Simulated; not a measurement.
Reactions of `C[O][Ti]([F])([SH])[Cl]`.

Program: an electronic-structure code. Geometries: PBE0-D4/def2-TZVP. ΔE: electronic, gas phase. CCSD(T)/CBS adds triple-zeta CCSD(T) − MP2 to the extrapolated MP2 energy (def2 sets, frozen cores). This one scheme is used for every species. Functionals use def2-TZVPP. B3LYP here is the variant with VWN-RPA as its local correlation; programs differ in this. Triplets are unrestricted, without spin–orbit coupling. For K, Se, Ti outer-core shells are correlated without core-valence functions, which leaves a few kJ/mol of doubt a bond. Scalar relativity is left out up to krypton. One conformer a species, not always the lowest.

```csv
reaction,ωB97X-V (kJ/mol),MP2/CBS(def2) (kJ/mol),B3LYP-D4 (kJ/mol),CCSD(T)/CBS(def2) (kJ/mol)
`C[O][Ti]([F])([SH])[Cl]` + H–F → `[F][Ti]([F])([SH])[Cl]` + CH₃OH,-18,8,-11,-1
`C[O][Ti]([F])([SH])[Cl]` + HCl → `C[O][Ti]([SH])([Cl])[Cl]` + H–F,24,-12,15,3
`C[O][Ti]([F])([SH])[Cl]` + HCl → `[F][Ti]([SH])([Cl])[Cl]` + CH₃OH,13,3,10,9
`C[O][Ti]([F])([SH])[Cl]` + `[OH][K]` → `C[O][K]` + `[OH][Ti]([F])([SH])[Cl]`,15,30,18,24
`C[O][Ti]([F])([SH])[Cl]` + `CC(C)(C)N` → `C[O][Ti]([F])([Cl])[NH]C(C)(C)C` + H₂S,4,4,6,0
`C[O][Ti]([F])([SH])[Cl]` + H₂O → `[OH][Ti]([F])([SH])[Cl]` + CH₃OH,20,33,25,28
`C[O][Ti]([F])([SH])[Cl]` + H₂Se → `C[O][Ti]([F])([Cl])[SeH]` + H₂S,-6,-14,-7,-10
`C[O][Ti]([F])([SH])[Cl]` → `[CH2]` (triplet) + `[OH][Ti]([F])([SH])[Cl]`,415,414,402,403
`C[O][Ti]([F])([SH])[Cl]` + `CN[SiH]([SiH3])Cl` → `CN(C)[SiH]([SiH3])Cl` + `[OH][Ti]([F])([SH])[Cl]`,-7,-9,-3,-7
`C[O][Ti]([F])([SH])[Cl]` + `CC(C)(C)O` → `C[O][Ti]([F])([Cl])[O]C(C)(C)C` + H₂S,-58,-50,-57,-56
```

Largest T1 diagnostic: 0.026, for `[F][Ti]([SH])([Cl])[Cl]`, so its coupled-cluster energy is less sure.

Wall-clock times of runs on species here (2 to 23 atoms): PBE0-D4/def2-TZVPP single point (21 runs), 0.15 to 19 s each on 2 to 8 threads, plus one NVIDIA H100 GPU for 5 of the runs; PBE0-D4/def2-TZVP relaxation (21 runs), 0.6 s to 1.7 min each on 2 to 8 threads, plus one NVIDIA H100 GPU for 6 of the runs. They ran on various AMD EPYC, Arm Neoverse and Intel Xeon processors (where recorded). Some hosts and some GPUs were shared, and the program was a development build.
